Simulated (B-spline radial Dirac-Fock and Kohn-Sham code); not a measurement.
**Dipole and non-dipole photoemission parameters of At⁺ 6p1/2**

System: At⁺, configuration 1s2 2s2 2p6 3s2 3p6 3d10 4s2 4p6 4d10 4f14 5s2 5p6 5d10 6s2 6p4; threshold 20.18 eV (orbital energy of the model). Calculated with a radial atomic solver, using Dirac-Hartree-Slater photoionisation with a Latter tail; cross sections with all multipoles, angular parameters from the dipole term and its interference with E2.

```tsv
hν (eV)	σ (kb)	β	γ	δ
56.5	338	1.731	0.172	-0.010
60	285	1.689	0.196	-0.011
62.3	256	1.660	0.211	-0.011
73	161	1.511	0.271	-0.013
108	50.4	0.978	0.323	-0.010
130	30.2	0.690	0.280	-0.002
132	29.0	0.666	0.275	-0.002
150	20.8	0.469	0.221	0.006
161	17.4	0.363	0.186	0.010
197	10.8	0.106	0.078	0.025
200	10.4	0.091	0.070	0.026
252	6.59	-0.016	-0.022	0.040
296	5.01	0.042	-0.030	0.046
333	4.20	0.144	-0.003	0.046
352	3.89	0.204	0.019	0.046
387	3.44	0.320	0.066	0.044
400	3.30	0.363	0.084	0.043
643	?	?	?	?
800	1.50	1.196	0.455	0.010
992	1.17	1.366	0.479	0.003
1000	1.16	1.371	0.479	0.003
1280	0.856	1.513	0.441	-0.003
1486.9	0.707	1.576	0.392	-0.005
1990	0.476	1.662	0.259	-0.007
2710	0.303	1.711	0.111	-0.007
3250	0.228	1.724	0.042	-0.008
6260	0.0733	1.702	0.062	-0.008
10300	0.0273	1.632	0.444	-0.003
13600	0.0150	1.577	0.785	0.007
15000	0.0121	1.556	0.923	0.012
```

**Question.** Give the values at 643 eV.

**Answer.** σ = 1.91 kb, β = 0.976, γ = 0.374, δ = 0.020.
